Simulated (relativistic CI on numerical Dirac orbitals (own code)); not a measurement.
# Sensitivity of the levels of Np74+ to α

Method of calculation: Dirac-Coulomb-Breit CI, separate exchange-only KLI orbitals for each configuration, derivatives by finite differences, unscaled Slater integrals, QED left out (own radial code, finite nucleus).

Configurations in the expansion (outside the closed core [Ne]): 3s²3p⁶3d, 3s²3p⁵3d², 3s3p⁶3d², 3s²3p⁶4s, 3s²3p⁶4p, 3p⁶3d³, 3p⁵3d⁴. Double excitations out of closed p, d and f shells are left out; levels of such configurations are missing from the list, as are those of other unlisted configurations, and high levels can miss mixing partners.

With x = (α/α₀)² − 1 an excitation energy changes as ω = ω₀ + qx; K = 2q/ω₀ is the relative enhancement. Terms are leading LS components, so labels can repeat.

Lowest level 3s²3p⁶3d ²D3/2.

```tsv
Level	ω₀ (cm⁻¹)	q (cm⁻¹)	K
3s²3p⁶3d ²D5/2	1801376	1.863e+06	2.07
3s²3p⁵3d² ⁴D°3/2	2785864	277300	0.199
3s²3p⁵3d² ⁴D°1/2	2833489	308400	0.218
3s²3p⁵3d² ⁴F°5/2	2862585	274400	0.192
3s²3p⁵3d² ²G°7/2	2875657	254700	0.177
3s²3p⁵3d² ²P°3/2	3151116	307900	0.195
3s²3p⁵3d² ⁴D°5/2	4517651	2.128e+06	0.942
3s²3p⁵3d² ⁴G°9/2	4555589	2.105e+06	0.924
3s²3p⁵3d² ⁴F°7/2	4600298	2.122e+06	0.923
3s²3p⁵3d² ⁴D°3/2	4649735	2.138e+06	0.92
3s²3p⁵3d² ⁴P°5/2	4665146	2.127e+06	0.912
3s²3p⁵3d² ²H°11/2	4670594	2.09e+06	0.895
3s²3p⁵3d² ²G°7/2	4691508	2.112e+06	0.9
3s²3p⁵3d² ²S°1/2	4772559	2.136e+06	0.895
3s²3p⁵3d² ²F°7/2	4816583	2.125e+06	0.882
3s²3p⁵3d² ⁴D°5/2	4836757	2.135e+06	0.883
3s²3p⁵3d² ²G°9/2	4865984	2.114e+06	0.869
3s²3p⁵3d² ⁴S°3/2	4880580	2.15e+06	0.881
3s²3p⁵3d² ²D°3/2	5082313	2.17e+06	0.854
3s²3p⁵3d² ²F°5/2	5146495	2.138e+06	0.831
3s²3p⁵3d² ²P°1/2	5207497	2.139e+06	0.821
3s²3p⁵3d² ⁴G°11/2	6346748	3.949e+06	1.24
3s²3p⁵3d² ²D°5/2	6443248	3.977e+06	1.23
```

At this charge energies of transitions that change n are usually good to better than 1 %, and those within a shell (Δn = 0) to a few per cent.
